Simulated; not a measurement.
A set of 12 reactions (substitution), with CCSD(T)/CBS values in kJ/mol:

```json
{"reaction": "`CCB(N)S` + `[OH][InH2]` → `CC[O][InH2]` + `NBS`", "ΔE": "86.6"}
{"reaction": "`CC=C=C(O)Cl` + `BC(O)[SiH3]` → `BC([SiH3])OC` + `C=C=C(O)Cl`", "ΔE": "55.5"}
{"reaction": "`C[CH](F)[GaH][NH2]` + `[NH2][Ga]([SH])[Cl]` → `C[NH][Ga]([SH])[Cl]` + `[NH2][GaH][CH2]F`", "ΔE": "56.5"}
{"reaction": "`CBB(C)F` + `CC(O)(F)F` → `COC(C)(F)F` + `CBBF`", "ΔE": "113.6"}
{"reaction": "`FC(F)[C@H]1O[C@H]1F` + HCl → `F[C@H]1O[C@@H]1Cl` + `FCF`", "ΔE": "39.4"}
{"reaction": "`NCOC=O` + `CCS` → `CCSCN` + `O=CO`", "ΔE": "-14.4"}
{"reaction": "`BC(=C)NCF` + HCl → `BC(=C)Cl` + `NCF`", "ΔE": "16.3"}
{"reaction": "`CSC(F)[SiH3]` + `[NH2][Al]([OH])[SH]` → `C[NH][Al]([OH])[SH]` + `FC([SiH3])S`", "ΔE": "41.7"}
{"reaction": "`C=C(F)C(=N)O` + H₂S → `N=C(O)S` + `C=CF`", "ΔE": "15.0"}
{"reaction": "`CBCCF` + H–F → `CBCF` + `CF`", "ΔE": "73.7"}
{"reaction": "`C[CH2][Mg][CH2]C` + `N=CO` → `C/N=C/O` + `C[CH2][Mg][CH3]`", "ΔE": "0.3"}
{"reaction": "`C#[C][Al]([CH3])[C]#C` + `CC=N` → `C#C/N=C\\C` + `C#[C][AlH][CH3]`", "ΔE": "112.4"}
```

Gas-phase electronic energies from the program, PBE0-D4/def2-TZVP geometries. CCSD(T)/CBS is the MP2 limit (def2-TZVPP, def2-QZVPP) plus CCSD(T) − MP2 in def2-TZVPP, frozen cores. This one scheme is used for every species. Double bonds are as drawn, so ΔE can hold a change between cis and trans. DFT in def2-TZVPP. B3LYP here is the variant with VWN-RPA as its local correlation; programs differ in this. Elements past krypton have def2 core potentials. For Ga, In, Mg outer-core shells are correlated without core-valence functions, which leaves a few kJ/mol of doubt a bond. Scalar relativity is left out up to krypton. One conformer a species, not always the lowest.

(1) Give the mean, mean absolute and largest difference (level minus CCSD(T)/CBS, kJ/mol) for: r2SCAN-D4, PBE0-D4, ωB97M-V, r2SCAN, PBE0, B3LYP, MP2/def2-TZVPP, SCS-MP2/def2-TZVPP, CCSD/def2-TZVPP, HF/def2-QZVPP, SCS-MP2/def2-QZVPP, HF/CBS(def2), MP2/CBS(def2), CCSD/CBS(def2). (Best estimate.)

The largest T1 diagnostic in the set is 0.017, for `[OH][InH2]` (customary mark 0.02).

CCSD(T)/CBS is a level of theory with its own doubt, and the functionals carry their triple-zeta basis error, so these figures describe this set and don't rank the functionals.

Answers

(1) Computed: 
```tsv
level	mean	mean absolute	largest
r2SCAN-D4	-2.9	5.2	-20.8
PBE0-D4	-3.3	4.6	-24.0
ωB97M-V	-1.7	2.4	-10.5
r2SCAN	-3.1	5.5	-20.7
PBE0	-3.8	5.3	-23.3
B3LYP	-6.5	8.4	-25.0
MP2/def2-TZVPP	1.1	2.5	6.0
SCS-MP2/def2-TZVPP	-1.5	2.3	-4.8
CCSD/def2-TZVPP	-0.3	3.0	6.3
HF/def2-QZVPP	-4.8	8.4	-28.9
SCS-MP2/def2-QZVPP	-1.1	1.9	-4.2
HF/CBS(def2)	-4.8	8.4	-29.0
MP2/CBS(def2)	1.6	4.4	9.6
CCSD/CBS(def2)	0.2	1.1	2.7
```

Wall times of runs on species here (2 to 15 atoms): PBE0-D4/def2-TZVPP single point (47 runs), 0.15 to 14 s each on 2 to 4 threads, plus one NVIDIA H100 GPU for one of the runs; CCSD(T)/def2-QZVPP single point (9 runs), 0.75 s to 9.2 min each on 2 threads, plus one NVIDIA H100 GPU for 2 of the runs; MP2/def2-QZVPP single point (38 runs), 5.5 to 65 s each on 2 to 4 threads, plus one NVIDIA H100 GPU for 2 of the runs; PBE0-D4/def2-TZVP vibrational analysis (37 runs), 1.2 s to 10 min each on 2 to 4 threads, plus one NVIDIA H100 GPU for one of the runs. They ran on various AMD EPYC, Arm Neoverse and Intel Xeon processors (where recorded). Some hosts and some GPUs were shared, so the times are rough. The program was a development build.
